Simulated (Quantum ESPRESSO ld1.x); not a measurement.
The numbers below are computed, except where a source is named.
Fr II, 86 electrons, occupied as [Rn].

Level of theory: scalar-relativistic Kohn-Sham, PBE, spin-unpolarised, spherical densities, point nucleus (ld1.x of Quantum ESPRESSO 7.5).

Energy parts (Ry):
part                       energy
total                  -48516.910
kinetic                 55907.448
electron-nucleus      -121885.619
Hartree                 18316.793
exchange-correlation     -855.531

Orbitals (lengths in bohr, moments of r in powers of bohr; r(max) is where P^2 peaks):
| orbital | occ. | eigenvalue (Ry) | r(max) | <r^2> |
|---|---|---|---|---|
| 1s | 2 | -7454.65 | 0.008941 | 0.0003051 |
| 2s | 2 | -1364.04 | 0.05249 | 0.004594 |
| 2p | 6 | -1152.51 | 0.04426 | 0.004006 |
| 3s | 2 | -336.761 | 0.1482 | 0.02945 |
| 3p | 6 | -277.177 | 0.1497 | 0.03102 |
| 3d | 10 | -221.162 | 0.1221 | 0.02575 |
| 4s | 2 | -81.7738 | 0.3315 | 0.1382 |
| 4p | 6 | -62.2811 | 0.3519 | 0.1597 |
| 4d | 10 | -41.2096 | 0.3561 | 0.1764 |
| 4f | 14 | -18.3371 | 0.3143 | 0.1863 |
| 5s | 2 | -16.6913 | 0.7037 | 0.6283 |
| 5p | 6 | -10.9404 | 0.7826 | 0.8069 |
| 5d | 10 | -4.62470 | 0.9070 | 1.221 |
| 5f | 0 | -0.06795 | 13.04 | 249.4 |
| 6s | 2 | -2.47982 | 1.579 | 3.472 |
| 6p | 6 | -1.27993 | 1.935 | 5.659 |
| 6d | 0 | -0.29855 | 3.260 | 20.22 |
| 7s | 0 | -0.43684 | 4.144 | 24.17 |
| 7p | 0 | -0.24527 | 5.500 | 44.63 |

The highest occupied level is 6p at -17.414 eV. The density falls to 0.001 e/bohr^3 at r = 4.20 bohr.

Time and hardware: the calculation behind this took 0.91 s of wall time on one thread (processor not recorded).
